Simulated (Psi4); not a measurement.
Psi4 was given this input:
```
memory 2 GB

molecule {
0 3
  O    -0.00000000   -0.00000000   -0.60491107
  O     0.00000000    0.00000000    0.60491107
}

set basis 6-31g**
set reference uhf

energy('scf')
print_variables()
```

Question: What is the computed <S^2> (HF/6-31G** (Psi4))?

Answer: 2.035

Question: Estimate the total energy that HF/6-31G** returns for this input.

Answer: -149.6140 Eh

These values belong to the state on which the SCF converged, which isn't shown to be the lowest.
